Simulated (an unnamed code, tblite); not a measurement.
Forces on GeH3(NHEt) (C₂H₉GeN) at its PBE-D4/def2-SVP geometry. Total charge 0; singlet.

The xTB rows come from tblite. Another isomer (singlet) lies 0.25 eV lower at PBE0-D4/def2-TZVP; other spin states weren't run for this one.

GFN1-xTB (tblite), largest force 0.98 eV/Å:

```xyz
13
positions Å, forces eV/Å
C    -0.075   -0.529    0.588   -0.144   -0.002    0.893
C    -0.209   -2.008    0.226    0.112   -0.494   -0.292
Ge    0.062    2.126   -0.503   -0.080    0.653    0.073
N     0.221    0.281   -0.590    0.441   -0.075   -0.503
H     0.470    2.670   -1.895   -0.268   -0.330    0.885
H    -1.428    2.433   -0.198    0.925   -0.143   -0.188
H     0.939    2.809    0.601   -0.567   -0.347   -0.666
H     1.092   -0.020   -1.043   -0.422    0.082    0.330
H     0.680   -0.420    1.410   -0.262   -0.045   -0.552
H    -1.037   -0.169    1.018    0.302   -0.156   -0.185
H    -0.991   -2.152   -0.547    0.375    0.111    0.419
H    -0.468   -2.618    1.115    0.087    0.443   -0.425
H     0.745   -2.405   -0.182   -0.499    0.302    0.211
```

GFN2-xTB (tblite), largest force 0.70 eV/Å:

```
C -0.114 0.054 0.474
C 0.056 -0.542 -0.230
Ge -0.080 -0.070 -0.059
N 0.260 0.408 0.082
H -0.171 -0.266 0.614
H 0.659 -0.148 -0.122
H -0.353 -0.226 -0.426
H -0.456 0.063 0.310
H -0.247 -0.047 -0.521
H 0.435 -0.116 -0.340
H 0.457 0.127 0.490
H 0.110 0.459 -0.511
H -0.557 0.306 0.238
```

PBE-D4/def2-TZVP (unnamed code), largest force 0.43 eV/Å:

```
C -0.073 0.037 0.421
C 0.007 -0.224 -0.114
Ge -0.013 0.110 0.020
N 0.179 -0.118 -0.193
H -0.003 -0.028 0.054
H 0.056 -0.027 0.000
H -0.034 -0.055 -0.047
H -0.198 0.077 0.139
H -0.178 -0.022 -0.244
H 0.243 -0.087 -0.147
H 0.202 0.041 0.216
H 0.061 0.176 -0.216
H -0.249 0.118 0.111
```

Wall-clock with 13 atoms in the input: PBE-D4/def2-TZVP single point in the unnamed code, 3.9 s on 2 threads, on Intel Xeon Platinum 8259CL. Time covers all that its run computed. The hosts were shared with other jobs. The unnamed code was a development build.
